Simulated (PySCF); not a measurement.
Dipole moment and polarisability of `OB1OCc2ccccc21`

Species: C7H7BO2.
Cartesian coordinates in Å at the PBE0-D3(BJ)/def2-SVP level; atoms count from 1:
```
atom  x, y, z in Å
O1    -2.1717    2.1815    0.0220
B2    -1.5749    0.9697   -0.0254
O3    -2.2898   -0.2000   -0.1454
C4    -1.4232   -1.3180   -0.1574
C5    -0.0237   -0.7782   -0.0443
C6     1.1820   -1.4760   -0.0172
C7     2.3649   -0.7463    0.0957
C8     2.3426    0.6509    0.1807
C9     1.1322    1.3399    0.1542
C10   -0.0601    0.6209    0.0405
H11   -3.1311    2.1134   -0.0350
H12   -1.6762   -1.9880    0.6833
H13   -1.5735   -1.8901   -1.0898
H14    1.2103   -2.5674   -0.0830
H15    3.3233   -1.2718    0.1175
H16    3.2835    1.1998    0.2675
H17    1.1159    2.4311    0.2205
```

Level: PBE0/def2-SVPD (PySCF), static field, nuclei fixed, core orbitals frozen in the response. The polarisability tensor in these axes (au):

```
x   121.83  -2.88   3.41
y    -2.88 108.67   2.91
z     3.41   2.91  59.55
```

Task: Diagonalise the tensor; give its mean and Δα, where Δα² is half the sum of the squared differences of the eigenvalues.

Result: Principal values 59.18, 108.32 and 122.55 au; mean 96.68 au = 14.33 Å³ = 15.94 × 10⁻⁴⁰ C²·m²/J; Δα = 57.59 au (60 % of the mean).

Task: What is the dipole moment, and where does it point?

Result: (0.28, -1.39, -0.06) D, 1.42 D in size, pointing from the negative to the positive side. Measured along this direction, the outermost atoms are H11 at the negative end and H14 at the positive end.

Task: What are the principal values of the traceless quadrupole moment, Θ = ½Σq(3rr − r²1), about the centre of nuclear charge?

Result: -7.30, 0.95, 6.35 D·Å. The values depend on the origin, since the dipole doesn't vanish. The electronic extent ⟨r²⟩ about the same centre is 1350 bohr², a root-mean-square distance of 2.32 Å for the 70 electrons.

Task: What depolarisation ratio follows for Rayleigh scattering of linearly polarised light, taking the static tensor?

Result: ρ = 3Δα²/(45ᾱ² + 4Δα²) = 9950.4/(420636 + 13267.3) = 0.0229.

Task: Along which axes do the principal values lie, and how far do the nuclei extend along each?

Result: Largest value along (0.98, -0.19, 0.04), where the nuclei span 6.99 Å; middle along (0.19, 0.98, 0.07), 4.90 Å; least along (-0.06, -0.06, 1.00), 1.78 Å. The response follows the extents in order.

Task: Estimate the molar refractivity from the static electronic polarisability.

Result: Lorentz–Lorenz: R = (4π/3)N_A α = 2.5225 cm³/(mol·Å³) × 14.33 Å³ = 36.1 cm³/mol, in the limit of long wavelengths.

Task: Form Σ f/ω² (atomic units) for the 10 lowest TDDFT singlets, given as eV and f, and set it beside the mean polarisability, which is this sum over all singlets: 5.19, 0.0145; 5.84, 0.0441; 6.62, 0.0029; 6.64, 0.5983; 6.67, 0.0041; 6.69, 0.4414; 6.82, 0.0001; 7.00, 0.0009; 7.07, 0.0011; 7.20, 0.0001.

Result: They add up to 18.85 au, 19.5 % of the 96.68 au; the largest single term is 10.05 au, from the state at 6.64 eV. Terms in order: 0.40, 0.96, 0.05, 10.05, 0.07, 7.30, 0.00, 0.01, 0.02, 0.00 au. Higher excitations give the rest. The strengths listed sum to 1.108.

Isolated species at its PBE0-D3(BJ)/def2-SVP geometry (one conformer only).

Cost: the TDDFT PBE0/def2-SVPD run behind this (17 atoms in its input) took 5.1 min on one thread (processor not recorded).
